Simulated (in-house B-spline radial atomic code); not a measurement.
Configurations of Ra3+, with energies counted from [Xe] 4f14 5d10 6s2 6p5. Level of theory: Dirac-Hartree-Fock, average of configuration, Fermi nucleus of rms radius 5.7211 fm; calculated with a radial B-spline atomic code at the basis-set limit. Energies include first-order Breit, QED and recoil terms.

Occupations are held fixed; configurations that lie above the ionisation limit could autoionise.

```csv
configuration,E - E(ref) (eV),highest orbital,its <r> (bohr)
[Xe] 4f14 5d10 6s2 6p4 10f1,40.745,10f7/2,24.58
[Xe] 4f14 5d10 6s1 6p5 6g1,59.361,6g7/2,10.82
[Xe] 4f14 5d9 6s2 6p5 8f1,96.788,8f7/2,13.36
[Xe] 4f14 5d9 6s2 6p5 7g1,97.823,7g7/2,15.64
[Xe] 4f14 5d9 6s2 6p5 10f1,99.136,10f7/2,24.32
[Kr] 4d10 4f14 5s2 5p5 5d10 6s2 6p6,160.74,6p3/2,2.003
[Kr] 4d9 4f14 5s2 5p6 5d10 5f1 6s2 6p5,630.82,5f7/2,1.713
[Kr] 4d9 4f14 5s2 5p6 5d10 6s2 6p5 9g1,652.47,9g7/2,27.57
```

Problem. Order these further configurations by energy, lowest first.
A. [Xe] 4f14 5d10 6s2 6p4 8g1
B. [Xe] 4f13 5d10 6s2 6p5 8d1
C. [Xe] 4f14 5d9 6s2 6p5 10g1
D. [Xe] 4f13 5d10 6s2 6p5 7s1
E. [Xe] 4f14 5d10 6s1 6p5 6f1

Solution. A (40.452 eV), E (53.625 eV), C (100.11 eV), D (292.27 eV), B (307.91 eV).

Problem. How far above the reference does [Xe] 4f14 5d10 6s1 6p5 9g1 lie?

Solution. 62.748 eV; its least bound orbital is 9g7/2 with <r> = 27.55 bohr.

Problem. How far above the reference does [Kr] 4d9 4f14 5s2 5p6 5d10 6s2 6p5 7f1 lie?

Solution. 647.29 eV; its least bound orbital is 7f7/2 with <r> = 8.918 bohr.

Problem. How far above the reference does [Xe] 4f13 5d10 6s2 6p6 lie?

Solution. 270.16 eV; its least bound orbital is 6p3/2 with <r> = 1.998 bohr.

Time and hardware: 18 timed runs behind this took 1.6 to 6.9 s of wall time each (median 2 s), on one thread (processor not recorded).
